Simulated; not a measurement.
The numbers below are computed, except where a source is named.
All-electron atom: Ge II in [Ar] 3d10 4s2 4p1. Level of theory: Dirac Kohn-Sham, PBE, spin-unpolarised, spherical densities, point nucleus; open shells fill j = l - 1/2 first (a radial shooting solver on a logarithmic mesh with Libxc functionals).

Normalised radial functions P(r) = r R(r) (large component), r in bohr:

r          3d3/2   3d5/2    4p3/2
0.002364  0.0000  0.0000   0.0005
0.003583  0.0000  0.0000   0.0011
0.005388  0.0001  0.0001   0.0024
0.008103  0.0003  0.0002   0.0052
0.01219   0.0008  0.0007   0.0109
0.01847   0.0025  0.0023   0.0225
0.02778   0.0074  0.0070   0.0436
0.04177   0.0216  0.0208   0.0783
0.06332   0.0604  0.0587   0.1259
0.09523   0.1517  0.1485   0.1648
0.1432    0.3377  0.3323   0.1477
0.2153    0.6380  0.6306   0.0222
0.3264    0.9820  0.9745  -0.1839
0.4909    1.1544  1.1501  -0.2791
0.7382    1.0083  1.0090  -0.0933
1.119     0.6374  0.6416   0.3039
1.683     0.2852  0.2895   0.6215
2.531     0.0799  0.0820   0.6368
3.806     0.0110  0.0115   0.3742
5.769     0.0005  0.0005   0.1102
8.675     0.0000  0.0000   0.0126

3d3/2: eigenvalue -38.582 eV, 0 radial nodes, <r> = 0.732 bohr, 90 % of the charge inside 1.24 bohr. 3d5/2: eigenvalue -37.996 eV, 0 radial nodes, <r> = 0.737 bohr, 90 % of the charge inside 1.25 bohr. 4p3/2 (empty): eigenvalue -11.123 eV, 2 radial nodes at r = 0.226, 0.823 bohr, <r> = 2.57 bohr, 90 % of the charge inside 3.93 bohr.

Run time: the run behind this took 0.09 s of wall time on one thread (processor not recorded).
